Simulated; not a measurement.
Db IV, 102 electrons, occupied as [Xe] 4f14 5d10 5f14 6s1.5 6p6 6d2 7p0.5 (fractional occupations, a model configuration). Calculated with a radial shooting solver on a logarithmic mesh with Libxc functionals: scalar-relativistic Kohn-Sham, SCAN, spin-polarised, spherical densities, finite nucleus; open shells are filled with parallel spins first (spin-orbit coupling, left out, can overturn this in heavy ions); meta-GGA in the generalised Kohn-Sham scheme; Fermi nuclear charge, rms radius 5.96 fm (estimated from 0.836 A^(1/3) + 0.57 fm).

Normalised radial functions P(r) = r R(r), r in bohr:

```
   r/bohr * 6p down, o 5f down, + 6d up (the largest magnitude, 1.17, reaches the edge; | marks zero, & curves that meet)
0.0005625                             &
0.0009017                             &
 0.001457                             &
 0.002336                             &
 0.003776                             &*
 0.006053                             &*
 0.009704                             & *
  0.01568                             &   *
  0.02514                             o+   *
  0.04063                             |o*+
  0.06514                         *   |  o+
   0.1053                        *    | +      o
   0.1688                         +   |    *         o
   0.2706                         +   |     *  o
   0.4373                o*           |     +
    0.701  o                          |*   +
    1.133          o      +           |                      *
    1.816          +            o     |               *
    2.935                   +        o|  *
    4.706                           + &
    7.544                             &
```

6p down: eigenvalue -66.536 eV, 4 radial nodes at r = 0.0497, 0.141, 0.317, 0.695 bohr, <r> = 1.38 bohr, 90 % of the charge inside 1.98 bohr. 5f down: eigenvalue -54.775 eV, 1 radial node at r = 0.338 bohr, <r> = 0.885 bohr, 90 % of the charge inside 1.37 bohr. 6d up: eigenvalue -30.720 eV, 3 radial nodes at r = 0.129, 0.334, 0.815 bohr, <r> = 1.99 bohr, 90 % of the charge inside 2.94 bohr.

Timing: the run behind this took 0.42 s of wall time on one thread (processor not recorded).
